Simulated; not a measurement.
All-electron atom: Sn+ in [Kr] 4d10 5s2 5p1.

Method: scalar-relativistic Kohn-Sham, XLYP, spin-polarised, spherical densities, point nucleus; open shells are filled with parallel spins first (spin-orbit coupling, left out, can overturn this in heavy ions); computed with a radial shooting solver on a logarithmic mesh with Libxc functionals.

Energy parts (hartree):
total: -6178.13460
kinetic: 6450.89282
electron-nucleus: -14924.53143
Hartree: 2461.24982
exchange-correlation: -165.74581

Orbitals (lengths in bohr, moments of r in powers of bohr; <r^-3> diverges for s and p1/2; r(max) is where P^2 peaks):
| orbital | occ. | eigenvalue (hartree) | <1/r> | r(max) | <r^-3> |
|---|---|---|---|---|---|
| 1s up | 1 | -1066.813 | 53.09 | 0.01877 | - |
| 1s down | 1 | -1066.812 | 53.09 | 0.01877 | - |
| 2s up | 1 | -161.2956 | 12.12 | 0.1061 | - |
| 2s down | 1 | -161.2953 | 12.12 | 0.1061 | - |
| 2p up | 3 | -144.8328 | 11.65 | 0.08493 | 4699 |
| 2p down | 3 | -144.8323 | 11.65 | 0.08493 | 4699 |
| 3s up | 1 | -31.34979 | 4.301 | 0.3075 | - |
| 3s down | 1 | -31.34916 | 4.301 | 0.3075 | - |
| 3p up | 3 | -25.97141 | 4.095 | 0.3009 | 869.7 |
| 3p down | 3 | -25.97070 | 4.095 | 0.3009 | 869.7 |
| 3d up | 5 | -17.68941 | 3.865 | 0.2510 | 119.6 |
| 3d down | 5 | -17.68876 | 3.865 | 0.2510 | 119.6 |
| 4s up | 1 | -5.20717 | 1.697 | 0.7452 | - |
| 4s down | 1 | -5.20568 | 1.697 | 0.7452 | - |
| 4p up | 3 | -3.58145 | 1.539 | 0.7879 | 157.1 |
| 4p down | 3 | -3.57986 | 1.540 | 0.7879 | 157.1 |
| 4d up | 5 | -1.23575 | 1.217 | 0.8862 | 14.58 |
| 4d down | 5 | -1.23211 | 1.220 | 0.8860 | 14.64 |
| 5s up | 1 | -0.66322 | 0.5571 | 1.986 | - |
| 5s down | 1 | -0.64191 | 0.5590 | 1.974 | - |
| 5p up | 1 | -0.38609 | 0.4377 | 2.427 | 11.81 |
| 5p down | 0 | -0.36534 | 0.4328 | 2.425 | 11.58 |

The highest occupied level is 5p up at -10.506 eV. The density falls to 0.001 e/bohr^3 at r = 4.22 bohr. For comparison, the ionisation energy in NIST's Atomic Spectra Database is 14.633 eV (measured). In exact Kohn-Sham theory the highest level is minus the ionisation energy, but local and semilocal functionals leave it too shallow, through self-interaction and a potential that decays too fast; potentials with the right tail come closer. Summed over all electrons, <r^2> = 45.30 bohr^2, which gives a Langevin (diamagnetic) susceptibility term of -35.9 x 10^-6 cm^3/mol. Spin moment in Bohr magnetons: 1.

Run time: the calculation behind this needed 0.26 s of wall time on one thread (processor not recorded).
